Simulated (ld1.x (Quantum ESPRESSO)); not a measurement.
## Scattering properties, ultrasoft potential for hydrogen

hydrogen, ultrasoft, made with ld1.x (Quantum ESPRESSO) 7.5 (PBE, non-relativistic). Core none, reference 1s1. Waves: 1s (bound): rcut 0.65, rcutus 0.85 bohr; 1s channel at 1.75 Ry: rcut 0.65, rcutus 0.85 bohr; 2p channel at 0.1 Ry: rc 0.85 bohr; 2p channel at 1.9 Ry: rc 0.85 bohr. Local part: all-electron potential smoothed inside 0.85 bohr (lloc = -2). Core correction: none. Augmentation charge: built from norm-conserving waves at rcut, not smoothed further.

The phase is arctan(r·u′/u) with u = r·R(r), unwrapped; energies in Ry, scanned from -2 to 5 Ry. A pole is an energy at which the radial function vanishes at the test radius. The pseudo phase is shifted by a multiple of π to meet the all-electron one at the reference energy, and phase errors are pseudo minus all-electron; the curves can meet again beyond the range given. Levels narrower than the energy grid can be missing from the lists of poles.

```tsv
channel	radius (bohr)	reference energy (Ry)	poles, all-electron	poles, pseudo	unbroken range about the reference energy with phases within 0.05 rad	phase error 1 Ry above the reference energy (rad)
s	0.94	-0.48	none	none	the whole range	-0.000
p	0.94	0.10	none	none	the whole range	+0.000
```

Phases in the p channel:

```
E (Ry)  all-electron  pseudo
 -2.00         1.107   1.107
 -1.52         1.088   1.088
 -1.04         1.068   1.068
 -0.56         1.045   1.045
 -0.08         1.020   1.020
  0.40         0.991   0.991
  0.88         0.959   0.959
  1.36         0.922   0.922
  1.84         0.879   0.879
  2.32         0.831   0.831
  2.80         0.774   0.774
  3.28         0.707   0.707
  3.76         0.629   0.629
  4.24         0.536   0.536
  4.72         0.428   0.428
```

Cost: the calculation behind this took 0.28 s on one thread (processor not recorded).
